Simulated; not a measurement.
The numbers below are computed, except where a source is named.
Charge is removed step by step from the 5s down level of Fm, starting from [Kr] 4d10 4f14 5s(up 1, down 1) 5p6 5d10 5f12 6s2 6p6 7s2. Level of theory: scalar-relativistic Kohn-Sham, PBEsol, spin-polarised, spherical densities, point nucleus; open shells are filled with parallel spins first (spin-orbit coupling, left out, can overturn this in heavy ions) (a radial shooting solver on a logarithmic mesh with Libxc functionals).

\begin{tabular}{lrrr}
removed (e) & E - E(0) (eV) & eigenvalue (eV) & E minus straight line (eV) \\ \hline
0 & 0.000 & -436.83 & 0.000 \\
0.1 & 43.695 & -438.48 & -0.795 \\
0.2 & 87.558 & -440.17 & -1.423 \\
0.3 & 131.59 & -441.90 & -1.880 \\
0.4 & 175.80 & -443.67 & -2.162 \\
0.5 & 220.19 & -445.47 & -2.265 \\
0.6 & 264.76 & -447.30 & -2.187 \\
0.7 & 309.51 & -449.16 & -1.924 \\
0.8 & 354.45 & -451.05 & -1.474 \\
0.9 & 399.58 & -452.96 & -0.833 \\
1 & 444.91 & -454.91 & 0.000 \\
\end{tabular}

Removing the whole electron costs 444.91 eV by Delta-SCF, against 436.83 eV from minus the eigenvalue at the starting occupation. Slater's transition state (half an electron removed) gives 445.47 eV. Integrating minus the eigenvalue over the occupation (Janak's theorem) gives 445.60 eV. In this scalar-relativistic scheme the density is built from large components alone, so the theorem holds only approximately. The mean slope of the eigenvalue, de/dn, is 18.1 eV per electron.

Timing: 11 timed runs behind this took 0.41 to 0.46 s of wall time each (median 0.43 s), on one thread (processor not recorded).
